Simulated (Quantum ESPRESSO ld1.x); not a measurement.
Problem. Fm LII, configuration [Kr] 4d10 4f3. Method: Dirac Kohn-Sham, PBEsol, spin-unpolarised, spherical densities, point nucleus; open shells are shared between the two j in proportion to 2j + 1; computed with ld1.x of Quantum ESPRESSO 7.5. Some entries of the table are withheld. Estimate them.

orbital     occ.  eigenvalue (hartree)  <r> (bohr)
1s1/2          2              -5328.17         (1)
2s1/2          2              -1100.76     0.04936
2p1/2          2              -1066.65         (2)
2p3/2          4              -851.476         (3)
3s1/2          2              -350.433      0.1285
3p1/2          2              -335.253      0.1202
3p3/2          4              -283.891      0.1400
3d3/2          4                   (4)         (5)
3d5/2          6                   (6)         (7)
4s1/2          2              -150.798      0.2659
4p1/2          2              -143.909      0.2616
4p3/2          4              -127.952      0.2933
4d3/2          4              -117.602      0.2817
4d5/2          6              -114.573      0.2901
4f5/2    1.28571              -101.960      0.2629
4f7/2    1.71429              -101.020      0.2667
5s1/2          0              -82.6251      0.4712
5p1/2          0              -79.3576      0.4727
5p3/2          0              -72.9098      0.5150

Solution. 
(1) 1s1/2 <r> (bohr): 0.01197
(2) 2p1/2 <r> (bohr): 0.03949
(3) 2p3/2 <r> (bohr): 0.05088
(4) 3d3/2 eigenvalue (hartree): -261.230
(5) 3d3/2 <r> (bohr): 0.1201
(6) 3d5/2 eigenvalue (hartree): -251.350
(7) 3d5/2 <r> (bohr): 0.1257

Timing: the calculation behind this took 0.74 s of wall time on one thread (processor not recorded).
